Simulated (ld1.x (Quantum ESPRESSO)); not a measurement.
## PBE RRKJ dataset for W, scalar-relativistic all-electron reference.

ld1.x (Quantum ESPRESSO) 7.5 input, shortened:

```
&input
   title='W', zed=74., rel=1, dft='PBE', iswitch=3,
   config='[Xe] 4f14 5d4 6s1.75 6p0.25'
 /
 &inputp
   pseudotype=2, tm=.false., rho0=0.001, lloc=2,
   nlcc=.true.
 /
3
5S  1  0   2.00   0.00  1.55  1.55  0.0
5P  2  1   6.00   0.00  1.65  1.65  0.0
5D  3  2   4.00   0.00  1.90  1.90  0.0
 &test
   configts(1)='5s2 5p6 5d4 6s1.75 6p0.25'
 /
```

Occupied shells without a wave of their own: 6p, 6s. They enter only through the test configuration that unscreens the potential, and ld1.x also counts them in the model core charge.

All-electron outer shells of the reference configuration (PBE, scalar-relativistic, ld1.x):

```json
{"shell": "4d", "level (eV)": "-238.85", "outermost node (bohr)": "0.22", "outermost maximum (bohr)": "0.45"}
{"shell": "5s", "level (eV)": "-79.49", "outermost node (bohr)": "0.53", "outermost maximum (bohr)": "0.96"}
{"shell": "5p", "level (eV)": "-43.63", "outermost node (bohr)": "0.57", "outermost maximum (bohr)": "1.09"}
{"shell": "4f", "level (eV)": "-33.63", "outermost node (bohr)": "–", "outermost maximum (bohr)": "0.43"}
{"shell": "6s", "level (eV)": "-6.00", "outermost node (bohr)": "1.28", "outermost maximum (bohr)": "2.64"}
{"shell": "5d", "level (eV)": "-4.86", "outermost node (bohr)": "0.63", "outermost maximum (bohr)": "1.49"}
{"shell": "6p", "level (eV)": "-1.58", "outermost node (bohr)": "1.54", "outermost maximum (bohr)": "3.70"}
```

Question: Does this generation succeed?

Answer: No. ld1.x (Quantum ESPRESSO) 7.5 stopped with "run_pseudo: Errors in PS-KS equation": the pseudo-atom solver did not find the valence states with the expected number of nodes, which is the usual sign of a ghost state. Before that it printed "Warning: n=2, l=0 expected 1 nodes, found 2".

Timing: the calculation behind this lasted 1.2 s of wall time on one thread (processor not recorded).
